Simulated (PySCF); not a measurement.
Species: C3H8AsB.
InChI=1S/C3H8AsB/c4-5-3-1-2-3/h3,5H,1-2,4H2

Torsions of this conformer, `[AsH2:1][BH:2][CH:3]1[CH2:4][CH2:5]1`: As1–B2–C3–C4 -143°, H–As1–B2–C3 -130°, H–As1–B2–C3 -39°.

The closed-shell ground state was solved at several levels (PySCF, density fitting, gas phase). Geometry: GFN2-xTB, one conformer, isolated molecule. The calculation is non-relativistic and has no spin–orbit coupling, an omission that weighs most on arsenic.

```json
{"level": "PBE0/pcSseg-1", "basis functions": "149", "HOMO (eV)": "-7.18", "LUMO (eV)": "-1.30", "gap (eV)": "5.88", "dipole (D)": "1.63"}
{"level": "B3LYP/pcJ-1 (pcSseg-1 on As)", "basis functions": "229", "HOMO (eV)": "-6.95", "LUMO (eV)": "-1.45", "gap (eV)": "5.50", "dipole (D)": "1.57"}
{"level": "PBE0/def2-SVPD", "basis functions": "182", "HOMO (eV)": "-7.15", "LUMO (eV)": "-1.30", "gap (eV)": "5.85", "dipole (D)": "1.56"}
```

What might CAM-B3LYP/def2-SVPD (182 basis functions) give for the same quantities?

HOMO -8.41 eV, LUMO -0.20 eV, gap 8.21 eV, dipole 1.54 D.

Over all these levels, which gives the widest orbital gap and which the narrowest?

CAM-B3LYP/def2-SVPD (range-separated hybrid) has the widest, 8.21 eV, and B3LYP/pcJ-1 (pcSseg-1 on As) (global hybrid, 20 % exact exchange) the narrowest, 5.50 eV. Functional and basis both differ between the two, so the spread mixes both effects.

How far do the dipole and the HOMO energy spread over the levels?

The dipole runs from 1.54 to 1.63 D (mean 1.57 D) and the HOMO from -8.41 to -6.95 eV.

Run times: 4 timed runs behind this (inputs of 13 atoms) took 30 s to 1.7 min of wall time each, on one thread of Arm Neoverse N1 or Intel Xeon at 2.5 GHz. Among them: PBE0/pcSseg-1 NMR shielding, 30 s; TDDFT PBE0/def2-SVPD, 40 s; TDDFT CAM-B3LYP/def2-SVPD, 74 s. This isn't a like-for-like benchmark. The hosts were shared with other jobs, which can slow a run.
